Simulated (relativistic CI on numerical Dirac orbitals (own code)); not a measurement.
## Slater and spin-orbit integrals, Bh¹⁰⁰⁺

These numbers are calculated, not measured: Dirac-Coulomb-Breit CI, orbitals from a KLI potential per configuration, model QED (radiative potential, 1s self-energy scaled to tabulated hydrogen-like ionisation energies), unscaled Slater integrals (own radial code, finite nucleus).

Slater integrals F^k, G^k are unscaled and averaged over j, outside the closed core 1s2; ζ comes from projecting the Hamiltonian with its Breit term on Σ l·s of the shell.

- 2s2.2p3: F^2(2p,2p) = 2.1529e+06, ζ(2p) = 4.6935e+07 cm⁻¹; <r>(2p) = 0.04151, <r^2>(2p) = 0.002163 (bohr units).
- 2s.2p4: F^2(2p,2p) = 2.1521e+06, G^1(2s,2p) = 2.4758e+06, ζ(2p) = 4.6931e+07 cm⁻¹; <r>(2s) = 0.04297, <r^2>(2s) = 0.00226, <r>(2p) = 0.04152, <r^2>(2p) = 0.002164 (bohr units).
- 2p5: ζ(2p) = 4.6927e+07 cm⁻¹; <r>(2p) = 0.04155, <r^2>(2p) = 0.002167 (bohr units).

Averages of the first 10 configurations, taken without configuration mixing, which lowers the lowest level and can move excited configurations by several eV; other configurations of the list can lie among them:

```json
{"Configuration": "2s2.2p3", "Parity": "odd", "States": "20", "Average energy above the lowest level (eV)": "8688.6"}
{"Configuration": "2s.2p4", "Parity": "even", "States": "30", "Average energy above the lowest level (eV)": "15163.0"}
{"Configuration": "2p5", "Parity": "odd", "States": "6", "Average energy above the lowest level (eV)": "21744.1"}
{"Configuration": "2s2.2p2.3s", "Parity": "even", "States": "30", "Average energy above the lowest level (eV)": "29295.1"}
{"Configuration": "2s2.2p2.3p", "Parity": "odd", "States": "90", "Average energy above the lowest level (eV)": "31195.0"}
{"Configuration": "2s2.2p2.3d", "Parity": "even", "States": "150", "Average energy above the lowest level (eV)": "32515.3"}
{"Configuration": "2p4.3s", "Parity": "even", "States": "30", "Average energy above the lowest level (eV)": "42276.6"}
{"Configuration": "2p4.3p", "Parity": "odd", "States": "90", "Average energy above the lowest level (eV)": "44149.9"}
{"Configuration": "2s.2p3.3s", "Parity": "odd", "States": "80", "Average energy above the lowest level (eV)": "35732.3"}
{"Configuration": "2p4.3d", "Parity": "even", "States": "150", "Average energy above the lowest level (eV)": "45473.6"}
```

The calculation behind this took 0.7 s (wall time) on one thread (processor not recorded).
